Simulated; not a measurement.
H6AlNO3, singlet, geometry from GFN2-xTB (such geometries of metal compounds can be far from the true shape), with bond 10-8 at 1.4 times its length; SC-NEVPT2/6-31G, CASSCF(6,4).

Input for the program:
Input:
```yaml
crystal:
  periodic: [false, false, false]
  atoms:
    - {symbol: Al, position_ang: [-0.19971216, 0.14550727, 0.17571499]}
    - {symbol: O, position_ang: [0.07459538, 1.68488435, -0.41941400]}
    - {symbol: H, position_ang: [0.41376206, 2.53446087, -0.18964096]}
    - {symbol: O, position_ang: [0.47244505, -0.26892329, 1.65069191]}
    - {symbol: H, position_ang: [0.32009365, -0.76647262, 2.43735808]}
    - {symbol: O, position_ang: [-1.56740880, -0.67253604, -0.33351578]}
    - {symbol: H, position_ang: [-2.38154926, -0.56750356, -0.79800845]}
    - {symbol: N, position_ang: [1.17423871, -0.85553263, -1.03314360]}
    - {symbol: H, position_ang: [0.99649208, -1.85071600, -0.99134936]}
    - {symbol: H, position_ang: [2.48739075, -0.58932620, -0.57349396]}
    - {symbol: H, position_ang: [1.07853107, -0.53464975, -1.98792356]}
basis:
  gaussian:
    orbitals: 6-31G
magnetization: {spin_polarized: false}
correlation: {method: sc_nevpt2, electrons: all, active_space: {window: {electrons: 6, orbitals: 4}}}
```

What the program printed (banner, timings and long lists left out):

```
Functional definition: HF
690 factors; integrals over basis functions are off by at most 2.9e-4 eV
mean field evaluation 1: about -14264.1748 eV, gradient 6.1e1 eV
mean field evaluation 2: about -14264.1824 eV, gradient 6.1e1 eV
mean field evaluation 4: about -14271.1477 eV, gradient 2.5e0 eV
mean field evaluation 8: about -14271.1743 eV, gradient 2.5e-1 eV
mean field -14271.17450556 eV, -524.4559897297 hartree, gradient 2.4e-6 eV, S^2 0.000000; 0 other end points of the search recorded, 0 dependent functions left out
reference -14271.17450556 eV, -524.4559897297 hartree; 25, 25 occupied and 36, 36 virtual orbitals, 690 factors
state -14272.12403467 eV, -524.4908842809 hartree
state -14272.12403467 eV, -524.4908842809 hartree; corrected -14285.68522793 eV, -524.9892489412 hartree
Total energy: -14285.68522793 eV, -524.9892489412 hartree
```
